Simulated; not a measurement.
The numbers below are computed, except where a source is named.
Exchange energies: the exact (Fock) value of the Kohn-Sham orbitals and density-functional approximations, as 100 (|E| - |E exact|)/|E exact|, negative where the magnitude is too small. Species: H 1s1; He [He]; Cd [Kr] 4d10 5s2; Be+ [He] 2s1. Code: a radial shooting solver on a logarithmic mesh with Libxc functionals. Model: non-relativistic Kohn-Sham, exchange-only LDA, spin-polarised, spherical densities, point nucleus. Every spin shell is full or empty, so the densities are truly spherical. Functionals are evaluated on that one density, not self-consistently.

| functional | H | He | Cd | Be+ |
|---|---|---|---|---|
| exact (hartree) | -0.294561 | -0.986982 | -148.615 | -2.46753 |
| LDA | -14.03 | -13.60 | -4.88 | -13.41 |
| PBE | -1.64 | -0.74 | -0.37 | -1.20 |
| PBEsol | -5.99 | -5.29 | -2.25 | -5.56 |
| revPBE | -0.18 | +0.74 | -0.23 | +0.15 |
| RPBE | +0.06 | +1.01 | -0.18 | +0.45 |
| PW86 | +0.16 | +1.21 | -0.12 | +0.57 |
| OPTX | -0.28 | +0.40 | +1.23 | -0.06 |
| AM05 | -10.80 | -10.34 | -4.54 | -10.43 |
| B86b | -0.69 | +0.23 | +0.05 | -0.29 |
| G96 | -0.07 | +0.65 | +0.39 | -0.04 |
| EV93 | +4.28 | +5.45 | -0.23 | +4.62 |
| APBE | -0.07 | +0.90 | +0.37 | +0.39 |
| revTPSS | +0.19 | +0.61 | -0.87 | +0.28 |
| r2SCAN | +0.23 | +0.72 | -0.06 | -0.02 |
| Tao-Mo | +0.31 | +0.96 | -0.75 | +0.56 |

Time and hardware: 4 timed runs behind this needed 0.08 to 0.31 s of wall time each, on one thread (processor not recorded).
